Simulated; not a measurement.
Computed with an electronic-structure code on PBE0-D4/def2-TZVP structures; ΔE is electronic, products minus reactants. CCSD(T)/CBS is the MP2 limit (def2-TZVPP, def2-QZVPP) plus CCSD(T) − MP2 in def2-TZVPP, frozen cores. This one scheme is used for every species. DFT in def2-TZVPP. For Ge outer-core shells are correlated without core-valence functions, which leaves a few kJ/mol of doubt a bond. Scalar relativity is left out up to krypton. One conformer a species, not always the lowest.

Reaction (formal exchange of groups at the Si–N bond): `N[SiH2][CH2][GeH3]` + CH₄ → `C[SiH2][CH2][GeH3]` + NH₃

Task: Is it downhill or uphill in electronic energy at CCSD(T)/CBS, and by how much? (An estimate is asked.)

Result: Computed: Uphill: ΔE = +12.5 kcal/mol.

Task: What do these levels give: ωB97X-V, ωB97M-V, B2PLYP, HF/def2-TZVPP, SCS-MP2/def2-TZVPP, HF/CBS(def2)? (Estimate.)

Result: the program gave: ωB97X-V 12.7, ωB97M-V 12.8, B2PLYP 13.5, HF/def2-TZVPP 15.1, SCS-MP2/def2-TZVPP 13.3, HF/CBS(def2) 15.2 kcal/mol.

Largest T1 diagnostic among the species: 0.011.

In def2-TZVPP, CCSD(T) changes the Hartree–Fock value by −2.7 kcal/mol (the triples alone add −0.3 kcal/mol) and MP2 changes it by −2.2 kcal/mol.

Wall-clock times of runs on species here: MP2/def2-QZVPP single point (2 runs), 7.5 to 34 s each. They ran on 2 to 4 threads of AMD EPYC 7R13 or Arm Neoverse V2, plus one NVIDIA H100 GPU for one of the runs. Shared hosts and GPUs; development build.
